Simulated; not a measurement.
Charge is removed step by step from the 7s1/2 level of the curium ion Cm+, starting from [Rn] 5f7 7s2. Method: Dirac Kohn-Sham, PBEsol, spin-unpolarised, spherical densities, point nucleus; open shells are shared between the two j in proportion to 2j + 1; computed with a radial shooting solver on a logarithmic mesh with Libxc functionals.

removed (e)	E - E(0) (eV)	eigenvalue (eV)	E minus straight line (eV)
0	0.000	-10.558	0.000
0.125	1.366	-11.301	-0.331
0.25	2.826	-12.050	-0.570
0.375	4.379	-12.806	-0.714
0.5	6.027	-13.567	-0.763
0.625	7.771	-14.333	-0.717
0.75	9.611	-15.105	-0.575
0.875	11.547	-15.880	-0.336
1	13.581	-16.661	0.000

Removing the whole electron costs 13.581 eV by Delta-SCF, against 10.558 eV from minus the eigenvalue at the starting occupation. Slater's transition state (half an electron removed) gives 13.567 eV. Integrating minus the eigenvalue over the occupation (Janak's theorem) gives 13.581 eV. The mean slope of the eigenvalue, de/dn, is 6.10 eV per electron.

Cost: 9 timed runs behind this took 0.24 to 0.26 s of wall time each (median 0.25 s), on one thread (processor not recorded).
